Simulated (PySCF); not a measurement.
The 32-electron isoelectronic series, spin-free X2C

Calculated with PySCF 2.14 from differences of total energies of unrestricted determinants, without spin-orbit coupling. Each ion has its own even-tempered basis scaled to its charge (18s14p8d4f4g for the first); frozen: [Ne]. Ionisation energies in eV, correlation energies of the ion in mhartree.

```json
{"ion": "Fr⁵⁵⁺", "configuration": "[Ar] 3d10 4s2 4p2 (3P)", "UHF": "3400.3", "LDA": "3402.7", "PBE": "3402.1", "PBE0": "3401.9", "r2SCAN": "3402.3", "MP2 (outer shells)": "3401.5", "E_corr MP2": "n/a", "NIST (with spin-orbit, Breit and QED)": "3556 ± 5 (t)"}
{"ion": "Th⁵⁸⁺", "configuration": "[Ar] 3d10 4s2 4p2 (3P)", "UHF": "3753.3", "LDA": "3755.7", "PBE": "3755.1", "PBE0": "3754.9", "r2SCAN": "3755.3", "MP2 (outer shells)": "3754.5", "E_corr MP2": "-1089.7", "NIST (with spin-orbit, Breit and QED)": "3943 ± 6 (t)"}
{"ion": "U⁶⁰⁺", "configuration": "[Ar] 3d10 4s2 4p2 (3P)", "UHF": "3999.6", "LDA": "4002.1", "PBE": "4001.5", "PBE0": "4001.3", "r2SCAN": "4001.7", "MP2 (outer shells)": "4000.9", "E_corr MP2": "-1093.8", "NIST (with spin-orbit, Breit and QED)": "4214 ± 10 (t)"}
{"ion": "Np⁶¹⁺", "configuration": "[Ar] 3d10 4s2 4p2 (3P)", "UHF": "4125.2", "LDA": "4127.7", "PBE": "4127.0", "PBE0": "4126.9", "r2SCAN": "4127.3", "MP2 (outer shells)": "4126.4", "E_corr MP2": "-1094.6", "NIST (with spin-orbit, Breit and QED)": "4353 ± 12 (t)"}
{"ion": "Pu⁶²⁺", "configuration": "[Ar] 3d10 4s2 4p2 (3P)", "UHF": "4254.6", "LDA": "4257.1", "PBE": "4256.4", "PBE0": "4256.3", "r2SCAN": "4256.7", "MP2 (outer shells)": "4255.8", "E_corr MP2": "-1095.8", "NIST (with spin-orbit, Breit and QED)": "4496 ± 15 (t)"}
{"ion": "Am⁶³⁺", "configuration": "[Ar] 3d10 4s2 4p2 (3P)", "UHF": "4384.4", "LDA": "4386.8", "PBE": "4386.2", "PBE0": "4386.0", "r2SCAN": "4386.4", "MP2 (outer shells)": "4385.6", "E_corr MP2": "-1099.1", "NIST (with spin-orbit, Breit and QED)": "4642 ± 19 (t)"}
{"ion": "Cm⁶⁴⁺", "configuration": "[Ar] 3d10 4s2 4p2 (3P)", "UHF": "4518.0", "LDA": "4520.5", "PBE": "4519.8", "PBE0": "4519.7", "r2SCAN": "4520.1", "MP2 (outer shells)": "4519.2", "E_corr MP2": "-1100.6", "NIST (with spin-orbit, Breit and QED)": "4791 ± 24 (t)"}
{"ion": "Bk⁶⁵⁺", "configuration": "[Ar] 3d10 4s2 4p2 (3P)", "UHF": "4652.6", "LDA": "4655.1", "PBE": "4654.4", "PBE0": "4654.3", "r2SCAN": "4654.7", "MP2 (outer shells)": "4653.8", "E_corr MP2": "-1101.3", "NIST (with spin-orbit, Breit and QED)": "4940 ± 30 (t)"}
{"ion": "Cf⁶⁶⁺", "configuration": "[Ar] 3d10 4s2 4p2 (3P)", "UHF": "4788.8", "LDA": "4791.3", "PBE": "4790.6", "PBE0": "4790.5", "r2SCAN": "4790.9", "MP2 (outer shells)": "4790.0", "E_corr MP2": "-1102.8", "NIST (with spin-orbit, Breit and QED)": "5100 ± 40 (t)"}
{"ion": "Es⁶⁷⁺", "configuration": "[Ar] 3d10 4s2 4p2 (3P)", "UHF": "4929.1", "LDA": "4931.5", "PBE": "4930.9", "PBE0": "4930.8", "r2SCAN": "4931.2", "MP2 (outer shells)": "4930.3", "E_corr MP2": "-1106.4", "NIST (with spin-orbit, Breit and QED)": "5260 ± 40 (t)"}
```

Each ion has its own basis, so a series isn't perfectly smooth.

NIST values marked (s) are semi-empirical, (t) theoretical. Open shells are high-spin determinants of the terms that Hund's rules give.

Spin-orbit coupling of the open shells is absent from the calculated values and included in NIST's; it grows fast with Z.
